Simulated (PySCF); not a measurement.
Input for PySCF:
```python
from pyscf import gto, scf, dft, solvent

mol = gto.M(
    atom='''
C    -1.849100   -0.022400    0.243100
C    -0.449000   -0.448700   -0.174400
N     0.504600    0.613700    0.090000
C     1.861600    0.256300   -0.260600
H    -2.126800    0.891000   -0.276100
H    -2.567600   -0.800800    0.002000
H    -1.887200    0.165500    1.314600
H    -0.177100   -1.390500    0.338900
H    -0.427100   -0.642800   -1.252200
H     0.460900    0.863800    1.075200
H     2.523400    1.085000   -0.014600
H     1.908900    0.081400   -1.336000
H     2.224600   -0.651500    0.249900
''',
    basis='6-31g',
    charge=0,
    spin=2,
    verbose=4,
)

mf = dft.UKS(mol)
mf.xc = 'm062x'
mf = mf.PCM()
mf.with_solvent.method = 'IEF-PCM'
mf.with_solvent.eps = 32.613
mf.with_solvent.vdw_scale = 1.4
mf.kernel()
```

Q: Give the total energy at the level M062X/6-31G, IEF-PCM(methanol) run with PySCF.

A: -174.0842 Eh

Q: Estimate the dipole moment that M062X/6-31G, IEF-PCM(methanol) returns for this input.

A: 4.42 D

Q: Estimate the Mulliken (on the basis functions themselves) charges in atom order that M062X/6-31G, IEF-PCM(methanol) returns for this input.

A: C1 -0.43, C2 -0.21, N3 -0.04, C4 -0.37, H5 0.16, H6 0.16, H7 0.14, H8 0.19, H9 0.20, H10 -0.39, H11 0.18, H12 0.20, H13 0.21

These values belong to a triplet (`spin=2`) of ethylmethylamine at the fixed geometry given, an excited state: the ground state is a closed-shell singlet. The SCF solution isn't shown to be the lowest triplet, and 6-31G lacks the diffuse functions that Rydberg-like excited states of amines need.
